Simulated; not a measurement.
All-electron atom: Np XXX in [Kr] 4d10 4f14 5s2 5p2. Method: Dirac Kohn-Sham, exchange-only PBE, spin-unpolarised, spherical densities, finite nucleus; open shells fill j = l - 1/2 first; Fermi nuclear charge, rms radius 5.7436 fm; computed with a radial shooting solver on a logarithmic mesh with Libxc functionals.

Spin-orbit splittings of the eigenvalues, e(l+1/2) - e(l-1/2), with zeta = 2 splitting/(2l+1) and mean radii in bohr:

| shell | occ. | splitting (eV) | zeta (eV) | <r> j=l-1/2 | <r> j=l+1/2 |
|---|---|---|---|---|---|
| 2p | 6 | 4041 | 2694 | 0.04493 | 0.05528 |
| 3p | 6 | 936.4 | 624.3 | 0.1357 | 0.1543 |
| 3d | 10 | 189.4 | 75.75 | 0.1329 | 0.1383 |
| 4p | 6 | 249.9 | 166.6 | 0.3100 | 0.3454 |
| 4d | 10 | 46.53 | 18.61 | 0.3400 | 0.3503 |
| 4f | 14 | 12.61 | 3.602 | 0.3337 | 0.3385 |
| 5p | 2 | 76.80 | 51.20 | 0.6201 | 0.6732 |

Run time: the calculation behind this took 0.12 s of wall time on one thread (processor not recorded).
